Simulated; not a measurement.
Fe3+, 23 electrons, occupied as [Ar] 3d5.

All-electron calculation, Dirac Kohn-Sham, B86b exchange with PBE correlation, spin-unpolarised, spherical densities, point nucleus; open shells are shared between the two j in proportion to 2j + 1. Program: a radial shooting solver on a logarithmic mesh with Libxc functionals.

Energy parts (eV):
part                      energy
total                 -34574.716
kinetic                35057.906
electron-nucleus      -81883.863
Hartree                13745.232
exchange-correlation   -1493.992

Orbitals (lengths in bohr, moments of r in powers of bohr):
| orbital | occ. | eigenvalue (eV) | <r^2> |
|---|---|---|---|
| 1s1/2 | 2 | -7037.106 | 0.004594 |
| 2s1/2 | 2 | -857.9035 | 0.08404 |
| 2p1/2 | 2 | -744.9462 | 0.06705 |
| 2p3/2 | 4 | -732.4606 | 0.06868 |
| 3s1/2 | 2 | -131.1984 | 0.7450 |
| 3p1/2 | 2 | -98.0483 | 0.8270 |
| 3p3/2 | 4 | -96.4674 | 0.8441 |
| 3d3/2 | 2 | -43.3510 | 1.226 |
| 3d5/2 | 3 | -43.1730 | 1.235 |
| 4s1/2 | 0 | -31.2616 | 5.750 |
| 4p1/2 | 0 | -24.2038 | 7.501 |
| 4p3/2 | 0 | -24.0231 | 7.605 |

The highest occupied level is 3d5/2 at -43.173 eV. For comparison, the ionisation energy in NIST's Atomic Spectra Database is 54.91 eV (measured). In exact Kohn-Sham theory the highest level is minus the ionisation energy, but local and semilocal functionals leave it too shallow, through self-interaction and a potential that decays too fast; potentials with the right tail come closer. The density falls to 0.001 e/bohr^3 at r = 2.74 bohr.

Beside tabulated values, note that spin-unpolarised runs miss the spin-polarisation part of the exchange energy of open shells.

Timing: the calculation behind this took 0.13 s of wall time on one thread (processor not recorded).
